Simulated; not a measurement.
Ionisation ladder of iridium, from Ir66+ to Ir76+. Each ion is in the ground configuration listed by NIST, and IE = E(next ion) - E(this ion), with E = 0 for the bare nucleus. Method: scalar-relativistic Kohn-Sham, LDA (Slater exchange, VWN5 correlation), spin-polarised, spherical densities, finite nucleus; open shells are filled with parallel spins first (spin-orbit coupling, left out, can overturn this in heavy ions); Fermi nuclear charge, rms radius 5.4032 fm; computed with a radial shooting solver on a logarithmic mesh with Libxc functionals.

| species | configuration | E (hartree) | IE, Delta-SCF (eV) | -e(HOMO) (eV) | HOMO | <r> HOMO (bohr) | IE, NIST (eV) | kind | error (eV) |
|---|---|---|---|---|---|---|---|---|---|
| Ir66+ | [Ne] 3s1 | -12356.3058 | 7870.6 | 7815.8 | 3s up | 0.174 | 7850 | theory | +20.6 |
| Ir67+ | [Ne] | -12067.0653 | 17532.8 | 17367.4 | 2p | 0.0650 | 17040 | theory | +492.8 |
| Ir68+ | [He] 2s2 2p5 | -11422.7477 | 17878.2 | 17714.0 | 2p down | 0.0646 | 17390 | theory | +488.2 |
| Ir69+ | [He] 2s2 2p4 | -10765.7346 | 18217.2 | 18056.8 | 2p down | 0.0643 | 17770 | theory | +447.2 |
| Ir70+ | [He] 2s2 2p3 | -10096.2657 | 18675.4 | 18503.4 | 2p up | 0.0638 | 18120 | theory | +555.4 |
| Ir71+ | [He] 2s2 2p2 | -9409.9587 | 19030.6 | 18859.9 | 2p up | 0.0634 | 20210 | theory | -1179.4 |
| Ir72+ | [He] 2s2 2p1 | -8710.5961 | 19379.0 | 19212.3 | 2p up | 0.0631 | 20650 | theory | -1271.0 |
| Ir73+ | [He] 2s2 | -7998.4295 | 21238 | 21107 | 2s | 0.0707 | 21200 | theory | +37.5 |
| Ir74+ | [He] 2s1 | -7217.9655 | 21588 | 21455 | 2s up | 0.0704 | 21556.6 | theory | +31.2 |
| Ir75+ | [He] | -6424.6267 | 86666 | 86136 | 1s | 0.0174 | 86442.4 | theory | +223.7 |
| Ir76+ | 1s1 | -3239.7062 | 88157 | 87623 | 1s up | 0.0173 | 88114 | theory | +43.3 |

Reference values: NIST Atomic Spectra Database (exp. = measured, semi-emp. = semi-empirical, theory = theoretical value adopted there). Errors are taken from the NIST values before rounding. The ionisation energy per charge of the ion left behind rises most, in proportion, at Ir75+ ([He]), from 287.84 to 1140.3 eV. Open shells are spherical and high-spin; term and fine-structure splittings are not resolved. Spin-orbit splitting is averaged out at the scalar-relativistic level.

Time and hardware: 11 timed runs behind this took 0.02 to 0.08 s of wall time each (median 0.06 s), on one thread (processor not recorded).
